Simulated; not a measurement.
Species: Rf2+. Configuration: [Xe] 4f14 5d10 5f14 6p6 7s2 6d2 (not the ground configuration). All-electron calculation, scalar-relativistic Kohn-Sham, LDA (Slater exchange, Perdew-Wang correlation), spin-polarised, spherical densities, point nucleus; open shells are filled with parallel spins first (spin-orbit coupling, left out, can overturn this in heavy ions). Program: a radial shooting solver on a logarithmic mesh with Libxc functionals.

Normalised radial functions P(r) = r R(r), r in bohr:

```
   r/bohr * 7s up, o 6d up (the largest magnitude, 0.785, reaches the edge; | marks zero, & curves that meet)
 0.002648                             o *
 0.003108                             o *
 0.003618                             o *
 0.004246                             o *
 0.004943                             o *
 0.005754                             o *
 0.006753                             o *
 0.007861                             o*
 0.009226                             o*
  0.01074                             &
   0.0125                             &
  0.01467                            *|o
  0.01708                           * |o
  0.02004                           * |o
  0.02334                          *  |o
  0.02717                          *  | o
  0.03188                          *  |  o
  0.03711                          *  |  o
  0.04355                           * |   o
   0.0507                             *    o
  0.05903                             | *   o
  0.06927                             |  *  o
  0.08064                             |   * o
  0.09388                             |   *o
   0.1102                             |  &
   0.1282                             o*
   0.1505                          &  |
   0.1752                       o*    |
    0.204                     o *     |
   0.2394                     o  *    |
   0.2787                       o    *|
    0.327                            o|   *
   0.3807                             |   o   *
   0.4432                             |       *o
   0.5201                             |    *      o
   0.6055                            *|           o
   0.7105                     *       |      o
   0.8271                 *           o
   0.9629                *    o       |
     1.13            o        *       |
    1.315      o                      *
    1.544   o                         |         *
    1.797  o                          |                 *
    2.092    o                        |                       *
    2.455        o                    |                        *
    2.858             o               |                      *
    3.354                  o          |                 *
    3.905                      o      |            *
    4.546                         o   |       *
    5.335                           o |   *
     6.21                            o| *
    7.288                             o*
    8.484                             &
```

7s up: eigenvalue -22.729 eV, 6 radial nodes at r = 0.0120, 0.0513, 0.133, 0.287, 0.593, 1.32 bohr, <r> = 2.67 bohr, 90 % of the charge inside 3.79 bohr. 6d up: eigenvalue -22.122 eV, 3 radial nodes at r = 0.131, 0.339, 0.830 bohr, <r> = 2.05 bohr, 90 % of the charge inside 3.06 bohr.

Cost: the run behind this took 0.3 s of wall time on one thread (processor not recorded).
